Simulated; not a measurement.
The numbers below are computed, except where a source is named.
Species: Lr80+. Configuration: [Ar] 3d5. Code: a radial shooting solver on a logarithmic mesh with Libxc functionals. Model: Dirac Kohn-Sham, relativistic LDA (MacDonald-Vosko exchange, VWN5 correlation), spin-unpolarised, spherical densities, finite nucleus; open shells fill j = l - 1/2 first; Fermi nuclear charge, rms radius 5.95 fm (estimated from 0.836 A^(1/3) + 0.57 fm).

Spin-orbit splittings of the eigenvalues, e(l+1/2) - e(l-1/2), with zeta = 2 splitting/(2l+1) and mean radii in bohr:

| shell | occ. | splitting (eV) | zeta (eV) | <r> j=l-1/2 | <r> j=l+1/2 |
|---|---|---|---|---|---|
| 2p | 6 | 6773 | 4515 | 0.03740 | 0.04900 |
| 3p | 6 | 1759 | 1172 | 0.1109 | 0.1294 |
| 3d | 5 | 347.2 | 138.9 | 0.1100 | 0.1152 |

The run behind this took 0.06 s (wall time) on one thread (processor not recorded).
